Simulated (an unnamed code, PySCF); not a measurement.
C2H8Cl2Si2, singlet, at a GFN2-xTB geometry. Base run: CASSCF(4,4)/STO-3G run with PySCF.

The PySCF input:
```python
from pyscf import gto, scf, mcscf
import numpy

mol = gto.M(
    atom='''
Si   -3.46529643   -0.67913246    0.22490484
C    -1.58510765   -0.93185108    0.38558695
C    -0.80557538    0.38011829    0.25316509
Si    1.07892926    0.14476032    0.37673387
Cl    1.69302925   -1.09856201   -1.09143566
Cl    2.00490332    1.93096764    0.16437702
H    -3.75841370   -0.10483207   -1.08982640
H    -3.90844752    0.24549827    1.27132978
H    -4.13844389   -1.96908527    0.37531679
H    -1.24033674   -1.63229329   -0.37672346
H    -1.35317447   -1.39168627    1.34769263
H    -1.05732347    0.84736486   -0.70295961
H    -1.14161834    1.07441690    1.02580220
H     1.48614324   -0.42867233    1.65391071
''',
    basis='sto-3g',
    verbose=4,
)

mf = scf.RHF(mol)
mf.kernel()
mc = mcscf.CASSCF(mf, 4, 4)
mc.fix_spin_(ss=0.0)
mc.kernel()
occ = numpy.linalg.eigvalsh(mc.fcisolver.make_rdm1(mc.ci, mc.ncas, mc.nelecas))[::-1]
ss = mc.fcisolver.spin_square(mc.ci, mc.ncas, mc.nelecas)[0]
print('natural occupations', occ.round(4), ' <S^2>', round(ss, 4))
```

Programs used: unnamed code, PySCF; a row that names a program was run with it.

Each row names what was changed in the base input (with any setting that the change needs).

| change | ΔE vs base (mEh) | natural occupations | <S^2> of the state |
|---|---|---|---|
| base | 0.000 | 1.99 1.99 0.02 0.01 | 0.00 |
| code = unnamed | -14.704 | - | - |
| active space = 6 electrons, 7 orbitals | -24.147 | 1.99 1.98 1.97 0.03 0.02 0.01 0.00 | 0.00 |
| active space = 10 electrons, 8 orbitals | -19.408 | 2.00 2.00 1.99 1.98 1.98 0.03 0.02 0.01 | 0.00 |
| solver = newton | -5.410 | 1.99 1.98 0.02 0.01 | 0.00 |
| start = MP2 natural orbitals | -10.051 | 1.98 1.98 0.02 0.02 | 0.00 |
| orbitals = fixed (CASCI) | 16.007 | 2.00 2.00 0.00 0.00 | 0.00 |
| fix_spin_ = off | 0.000 | 1.99 1.99 0.02 0.01 | 0.00 |
| state_average = 2 states | 9.838 | - | - |
| active space = 8 electrons, 7 orbitals | -17.568 | 2.00 1.99 1.98 1.98 0.03 0.02 0.01 | 0.00 |
| correction = SC-NEVPT2 | -183.0 | 1.99 1.99 0.02 0.01 | 0.00 |

Active orbitals are taken around the Fermi level unless the row says otherwise; CASSCF can end in different local minima, and two programs can end on different orbitals. State-averaged rows give the lowest state.
